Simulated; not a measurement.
Species: the thallium ion Tl7+. Configuration: [Xe] 4f14 5d6. All-electron calculation, scalar-relativistic Kohn-Sham, r2SCAN, spin-polarised, spherical densities, finite nucleus; open shells are filled with parallel spins first (spin-orbit coupling, left out, can overturn this in heavy ions); meta-GGA in the generalised Kohn-Sham scheme; Fermi nuclear charge, rms radius 5.4759 fm. Program: a radial shooting solver on a logarithmic mesh with Libxc functionals.

Normalised radial functions P(r) = r R(r), r in bohr:

r	5p up
0.0009424	0.0025
0.00108	0.0032
0.001247	0.0040
0.001429	0.0050
0.001637	0.0063
0.00189	0.0080
0.002165	0.0099
0.002481	0.0124
0.002865	0.0157
0.003283	0.0195
0.003761	0.0243
0.004343	0.0305
0.004976	0.0378
0.005701	0.0467
0.006584	0.0581
0.007543	0.0712
0.008642	0.0868
0.009981	0.1062
0.01143	0.1275
0.0131	0.1518
0.01513	0.1804
0.01733	0.2095
0.01986	0.2394
0.02293	0.2701
0.02628	0.2953
0.0301	0.3134
0.03477	0.3200
0.03983	0.3092
0.04563	0.2769
0.0527	0.2148
0.06038	0.1281
0.06917	0.0164
0.07989	-0.1206
0.09153	-0.2528
0.1049	-0.3668
0.1211	-0.4400
0.1387	-0.4394
0.159	-0.3545
0.1836	-0.1724
0.2103	0.0647
0.241	0.3211
0.2783	0.5477
0.3188	0.6552
0.3653	0.6147
0.4218	0.3991
0.4833	0.0637
0.5537	-0.3360
0.6395	-0.7431
0.7326	-1.0351
0.8394	-1.1873
0.9694	-1.1824
1.111	-1.0453
1.272	-0.8292
1.469	-0.5762
1.684	-0.3626
1.929	-0.2008
2.228	-0.0919
2.552	-0.0373
2.924	-0.0127
3.377	-0.0032
3.869	-0.0007

5p up: eigenvalue -179.81 eV, 3 radial nodes at r = 0.0704, 0.203, 0.494 bohr, <r> = 0.979 bohr, 90 % of the charge inside 1.40 bohr.

The calculation behind this took 0.18 s of wall time on one thread (processor not recorded).
